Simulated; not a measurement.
Task: The einsteinium ion Es+, configuration [Rn] 5f11 7s1. Method: Dirac Kohn-Sham, AM05, spin-unpolarised, spherical densities, point nucleus; open shells fill j = l - 1/2 first; computed with a radial shooting solver on a logarithmic mesh with Libxc functionals.

Spin-orbit splittings of the eigenvalues, e(l+1/2) - e(l-1/2), with zeta = 2 splitting/(2l+1) and mean radii in bohr:

shell  occ.  splitting (eV)  zeta (eV)  <r> j=l-1/2  <r> j=l+1/2
2p        6            5551       3701      0.04025      0.05149
3p        6            1304      869.2       0.1229       0.1430
3d       10           252.2      100.9       0.1228       0.1285
4p        6           352.5      235.0       0.2809       0.3195
4d       10           62.84      25.13       0.3134       0.3245
4f       14               ?          ?       0.3077       0.3130
5p        6           90.88      60.59       0.5960       0.6777
5d       10           13.43      5.374       0.7429       0.7711
5f       11           1.782     0.5092        1.136        1.184
6p        6           13.84      9.229        1.429        1.712

Estimate the 4f splitting.

Result: 17.34 eV (zeta = 4.955 eV).

The run behind this took 0.32 s of wall time on one thread (processor not recorded).
